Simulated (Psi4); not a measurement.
Cl₄MoO, charge -1, doublet, at a GFN2-xTB geometry (such geometries of metal compounds can be far from the true shape) (the multiplicity is a formal guess) (core potentials on Mo) (a gas-phase anion). Base run: PBE0/def2-SV(P) run with Psi4 1.11.

Input for Psi4:
```
memory 2 GB

molecule {
-1 2
Mo    0.18481073   -0.20270312    0.16350579
O     1.13513898   -1.24503705    1.00428040
Cl   -1.22859589   -1.44997129   -1.24480088
Cl    0.73320875    1.99331915    0.80652187
Cl    1.28485643    0.36301879   -1.83813904
Cl   -1.78024356    0.18032907    1.39986003
}

set {
  basis def2-sv(p)
  reference uks
}

energy('pbe0')
print_variables()
```

Each row names what was changed in the base input (with any setting that the change needs).

| change | ΔE vs base (kcal/mol) | <S^2> | SCF cycles |
|---|---|---|---|
| base | 0.000 | 0.757 | 12 |
| charge = 0; multiplicity = 3 | 122.7 | 2.010 | 15 |
| charge = -1; multiplicity = 6 | 207.4 | 8.764 | 21 |
| charge = -1; multiplicity = 4 | 91.6 | 3.762 | 15 |
| charge = 1; multiplicity = 2 | [?] | [?] | 17 |
| charge = -2; multiplicity = 1 | 65.0 | 0.000 | 11 |
| charge = 0; multiplicity = 1 | [?] | 0.000 | 12 |

### Question
Fill in the missing entries.

### Answer

- charge = 1; multiplicity = 2, ΔE vs base (kcal/mol): 353.0
- charge = 1; multiplicity = 2, <S^2>: 0.775
- charge = 0; multiplicity = 1, ΔE vs base (kcal/mol): 103.4

Open shells are given as the SCF converged; they aren't shown to be the lowest states, and a large step between rows can be another state.

All states are at the same geometry, so the differences are vertical. Another spin state of an ion may lie lower. Anions depend strongly on diffuse functions. At this level the monoanion lies below the neutral species and is bound; the dianion lies above the monoanion, so its second extra electron isn't bound. A row whose <S^2> is well above S(S+1) is a mixture of spin states.
